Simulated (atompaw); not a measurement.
## Pseudopotential generation for chromium: PAW (atompaw), PBE, scalar-relativistic.

atompaw 4.2.0.5 input, output lines left out:

```
Cr 24
GGA-PBE scalarrelativistic loggrid 1500 logderivrange -7 5 301
4 4 3 0 0 0
4 0 1
4 1 0
3 2 5
0 0 0
c
c
v
v
c
v
v
v
2
1.65 1.30 1.50 1.50
n
n
y
0.45
n
custom polynom2 7 10 vanderbiltortho sinc
3 0 troulliermartins
0.95
1.25
1.20
1.65
1.65
1.45
```

All-electron outer shells of the reference configuration (PBE, scalar-relativistic, ld1.x):

```
shell  level (eV)  outermost node (bohr)  outermost maximum (bohr)
   2s     -667.15                   0.09                      0.24
   2p     -560.70                      –                      0.20
   3s      -73.99                   0.36                      0.78
   3p      -45.44                   0.33                      0.80
   4s       -4.01                   1.12                      2.74
   3d       -2.91                      –                      0.84
   4p       -0.99                   1.25                      3.94
```

(1) Estimate the cutoffs (Ry, on a coarse ladder) from which the occupation-weighted sum of valence levels, in a spherical-Bessel basis at the reference potential, stays within 10 and 1 mRy of its value at 400 Ry.

(2) Does the potential have ghost states?

(3) Is the overlap operator S = 1 + Σ q|β⟩⟨β| positive definite (Bessel basis up to 400 Ry)?

(4) Which valence shell sets the plane-wave cutoff?

Answers

(1) 230 Ry and over 300 Ry.

(2) No extra level below or beside the all-electron valence levels (s, p, d, f tested).

(3) Yes: its lowest eigenvalue is 0.66 (p channel).

(4) 3p: its level needs 300 Ry to come within 1 mRy, against 50 Ry for 3s.

Timing: the atompaw run behind this took 12 s of wall time on one thread (processor not recorded).
